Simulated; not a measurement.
Reactions of Br$_{2}$GaHO (`[OH][Ga]([Br])[Br]`).

Calculated with an electronic-structure code (gas phase, PBE0-D4/def2-TZVP geometries, no zero-point term in ΔE). CCSD(T)/CBS adds triple-zeta CCSD(T) − MP2 to the extrapolated MP2 energy (def2 sets, frozen cores). This one scheme is used for every species. Functionals use def2-TZVPP. def2 core potentials past Kr. For Br, Cd, Ga, Mg outer-core shells are correlated without core-valence functions, which leaves a few kJ/mol of doubt a bond. Scalar relativity is left out up to krypton. One conformer a species, not always the lowest.

| reaction | ωB97X-V (kcal/mol) | CCSD(T)/CBS(def2) (kcal/mol) |
| --- | --- | --- |
| `[OH][Ga]([Br])[Br]` + `CB(N)S` → `[NH2][Ga]([Br])[Br]` + `CB(O)S` | -0.5 | -1.1 |
| `[OH][Ga]([Br])[Br]` + CH₃OH → `C[O][Ga]([OH])[Br]` + HBr | 16.7 | 16.6 |
| `[OH][Ga]([Br])[Br]` + H–F → `[OH][Ga]([F])[Br]` + HBr | 9.8 | 12.4 |
| `[OH][Ga]([Br])[Br]` + HCl → `[Cl][Ga]([Br])[Br]` + H₂O | -12.5 | -13.1 |
| `[OH][Ga]([Br])[Br]` + silanol → `[SiH3][O][Ga]([Br])[Br]` + H₂O | -2.8 | -4.1 |
| `[OH][Ga]([Br])[Br]` + HCl → `[OH][Ga]([Cl])[Br]` + HBr | 2.5 | 3.0 |
| `[OH][Ga]([Br])[Br]` + `C[CH2][Cd][CH3]` → `[CH3][Ga]([Br])[Br]` + `C[CH2][Cd][OH]` | 2.0 | 1.3 |
| `[OH][Ga]([Br])[Br]` + `C[N](C)[Mg][N](C)C` → `C[N](C)[Ga]([Br])[Br]` + `C[N](C)[Mg][OH]` | -16.3 | -17.5 |
| `[OH][Ga]([Br])[Br]` + silanol → `[OH][Ga]([Br])[O][SiH3]` + HBr | 12.7 | 12.5 |
| `[OH][Ga]([Br])[Br]` + dimethylamine → `C[N](C)[Ga]([Br])[Br]` + H₂O | 2.6 | -0.7 |

Largest T1 diagnostic: 0.014, for `C[CH2][Cd][OH]`.

Wall-clock times of runs on species here (2 to 19 atoms): PBE0-D4/def2-TZVPP single point (23 runs), 0.15 to 13 s each on 2 to 4 threads, plus one NVIDIA H100 GPU for 2 of the runs; PBE0-D4/def2-TZVP vibrational analysis (22 runs), 0.8 s to 11 min each on 2 to 4 threads, plus one NVIDIA H100 GPU for 5 of the runs. They ran on various AMD EPYC and Arm Neoverse processors (where recorded). Some hosts and some GPUs were shared, and the program was a development build.
